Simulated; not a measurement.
Results of a calculation; reference values are marked as such.
Q: The mean radii <r> (bohr) of the occupied orbitals of an atom or ion are listed with their occupations. Code: a radial shooting solver on a logarithmic mesh with Libxc functionals. Model: scalar-relativistic Kohn-Sham, LB94 model potential, spin-polarised, spherical densities, finite nucleus; Fermi nuclear charge, rms radius of each element as measured or else 0.836 A^(1/3) + 0.57 fm.

orbital  occ.      <r>
1s up       1  0.01342
1s down     1  0.01342
2s up       1  0.05624
2s down     1  0.05624
2p up       3  0.05251
2p down     3  0.05251
3s up       1   0.1434
3s down     1   0.1435
3p up       3   0.1470
3p down     3   0.1470
3d up       5   0.1331
3d down     5   0.1331
4s up       1   0.2857
4s down     1   0.2855
4p up       3   0.2989
4p down     2   0.2987

Name the element and its charge. Open shells, if any, are filled with parallel spins first.

A: Z = 93, neptunium, charge +58: Np58+ in [Ar] 3d10 4s2 4p5. The 1s radius gives Z: for a bare nucleus <r> = (2 gamma + 1)/(2Z) with gamma = sqrt(1 - (Z/c)^2), 0.01327 bohr for Z = 93, and screening makes it slightly larger (0.01342 here). The occupations add up to 35, and the charge is Z minus that.

Run time: the calculation behind this took 0.33 s (wall time) on one thread (processor not recorded).
